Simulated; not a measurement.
Values are calculated unless marked as measured or tabulated.
All-electron atom: Sn IV in [Kr] 4d10 5s1.

Level of theory: scalar-relativistic Kohn-Sham, SCAN, spin-unpolarised, spherical densities, finite nucleus; meta-GGA in the generalised Kohn-Sham scheme; Fermi nuclear charge, rms radius 4.6519 fm (a radial shooting solver on a logarithmic mesh with Libxc functionals).

Energy parts (Ry):
part                        energy
total                 -12352.77704
kinetic                12897.39714
electron-nucleus      -29767.54100
Hartree                 4847.37829
exchange-correlation    -330.01147

Orbitals (lengths in bohr, moments of r in powers of bohr; r(max) is where P^2 peaks):
orbital,occ.,eigenvalue (Ry),<r^4>,r(max)
1s,2,-2138.563,3.412e-06,0.01878
2s,2,-325.9148,0.0005922,0.1060
2p,6,-292.5291,0.0004270,0.08498
3s,2,-65.15243,0.02622,0.3070
3p,6,-54.14558,0.02786,0.3007
3d,10,-37.27030,0.02553,0.2515
4s,2,-12.29433,0.8575,0.7473
4p,6,-8.95444,1.236,0.7895
4d,10,-4.09581,3.345,0.8846
5s,1,-2.62640,36.89,1.893

The highest occupied level is 5s at -35.734 eV. Summed over all electrons, <r^2> = 28.00 bohr^2, which gives a Langevin (diamagnetic) susceptibility term of -22.2 x 10^-6 cm^3/mol.

The calculation behind this took 0.16 s of wall time on one thread (processor not recorded).
